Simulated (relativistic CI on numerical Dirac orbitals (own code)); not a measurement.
# Ts XLIX: sensitivity of the levels to the model

Base calculation: Dirac-Coulomb-Breit CI, separate exchange-only KLI orbitals for each configuration, a model potential for QED, unscaled Slater integrals.

CI space (outside the closed core [Kr] 4d10 4f14): 5s²5p⁶5d, 5s²5p⁶5f, 5s²5p⁵5d², 5s²5p⁶5g, 5s²5p⁶6s, 5s²5p⁵5d5f, 5s5p⁶5d², 5s²5p⁵5d5g, 5s²5p⁶6p, 5s5p⁶5d5f, 5s²5p⁵5d6s, 5s²5p⁶6d, 5p⁶5d³, 5p⁵5d⁴, 5p⁵5d³5f. Double excitations out of closed p, d and f shells are left out; levels of such configurations are missing from the list, as are those of other unlisted configurations, and high levels can miss mixing partners. These lack a partner that the ground configuration has and come out too high: 5s²5p⁵5d5g, 5s²5p⁵5d6s.

The lowest level and the first level of each name with at least 55 % of one term (blank where a level has no safe partner in the second run):

| Level | Base (eV) | Shift (eV) |
| --- | --- | --- |
| 5s²5p⁶5d ²D3/2 | 0.000 | 0.000 |
| 5s²5p⁶5d ²D5/2 | 54.703 | +0.044 |
| 5s²5p⁵5d² ⁴D°1/2 | 182.653 | -1.321 |
| 5s²5p⁵5d² ⁴G°9/2 | 235.461 | -0.988 |
| 5s²5p⁵5d² ²H°11/2 | 239.720 | -0.881 |
| 5s²5p⁵5d² ²G°9/2 | 247.329 | -1.137 |
| 5s²5p⁵5d² ²F°5/2 | 255.555 | +6.817 |
| 5s²5p⁵5d² ²P°1/2 | 266.052 | -1.033 |
| 5s²5p⁵5d² ⁴G°11/2 | 289.835 | -0.911 |
| 5s²5p⁶5f ²F°5/2 | 299.815 | -7.372 |
| 5s²5p⁶6s ²S1/2 | 398.717 | -1.187 |
| 5s²5p⁵5d5f ⁴G5/2 | 460.109 | -1.317 |
| 5s²5p⁶6p ²P°1/2 | 461.793 | -0.349 |
| 5s²5p⁵5d5f ⁴D1/2 | 471.248 | -1.216 |

At this charge energies of transitions that change n are usually good to better than 1 %, and those within a shell (Δn = 0) to a few per cent.

(1) One thing was changed in a second run, which moved the levels as shown. Which?
A. Breit term removed
B. configuration mixing switched off
C. QED terms removed
D. valence Slater integrals scaled by 0.9

## Answers

(1) B. Configuration mixing switched off. Without mixing, levels that were pushed by configurations of the same parity and J return to their single-configuration places.

LS names give the leading component of a level, which can be under half, so a name can repeat, a term be missing and a line seem to break the LS rules.

Cost: two timed runs behind this took 3 s of wall time each, on one thread of Arm Neoverse N1. The hosts were shared, so the times are rough.
